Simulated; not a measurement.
Results of a calculation; reference values are marked as such.
All-electron atom: Ho3+ in [Kr] 4d10 4f10 5s2 5p5.75 6p0.25 (fractional occupations, a model configuration).

Level of theory: Dirac Kohn-Sham, LDA (Slater exchange, Perdew-Wang correlation), spin-unpolarised, spherical densities, finite nucleus; open shells fill j = l - 1/2 first; Fermi nuclear charge, rms radius 5.2022 fm (a radial shooting solver on a logarithmic mesh with Libxc functionals).

Energy parts (eV):
total: -343333.44
kinetic: 377610.57
electron-nucleus: -846020.47
Hartree: 132218.92
exchange-correlation: -7142.47

Orbitals (lengths in bohr, moments of r in powers of bohr; r(max) is where P^2 peaks):
| orbital | occ. | eigenvalue (eV) | r(max) | small-component weight |
|---|---|---|---|---|
| 1s1/2 | 2 | -55407.34 | 0.01312 | 6.26e-02 |
| 2s1/2 | 2 | -9293.029 | 0.07486 | 1.39e-02 |
| 2p1/2 | 2 | -8850.944 | 0.05625 | 1.40e-02 |
| 2p3/2 | 4 | -7995.061 | 0.06238 | 1.29e-02 |
| 3s1/2 | 2 | -2102.296 | 0.2117 | 4.47e-03 |
| 3p1/2 | 2 | -1908.154 | 0.1991 | 4.42e-03 |
| 3p3/2 | 4 | -1729.480 | 0.2119 | 4.10e-03 |
| 3d3/2 | 4 | -1394.911 | 0.1674 | 3.99e-03 |
| 3d5/2 | 6 | -1355.837 | 0.1710 | 3.90e-03 |
| 4s1/2 | 2 | -442.6354 | 0.4842 | 1.44e-03 |
| 4p1/2 | 2 | -365.5001 | 0.4866 | 1.36e-03 |
| 4p3/2 | 4 | -325.1302 | 0.5141 | 1.24e-03 |
| 4d3/2 | 4 | -197.7366 | 0.5176 | 1.07e-03 |
| 4d5/2 | 6 | -190.3908 | 0.5265 | 1.04e-03 |
| 4f5/2 | 6 | -37.5652 | 0.5162 | 6.42e-04 |
| 4f7/2 | 4 | -36.5124 | 0.5214 | 6.28e-04 |
| 5s1/2 | 2 | -81.8414 | 1.123 | 3.09e-04 |
| 5p1/2 | 2 | -60.1684 | 1.218 | 2.50e-04 |
| 5p3/2 | 3.75 | -54.5337 | 1.297 | 2.21e-04 |
| 6p1/2 | 0.25 | -19.1913 | 3.155 | 5.08e-05 |
| 6p3/2 | 0 | -18.2263 | 3.331 | 4.72e-05 |

The highest occupied level is 6p1/2 at -19.191 eV. The density falls to 0.001 e/bohr^3 at r = 3.43 bohr. The electron density at the nucleus is 8.021e+05 e/bohr^3.

Timing: the calculation behind this took 0.25 s of wall time on one thread (processor not recorded).
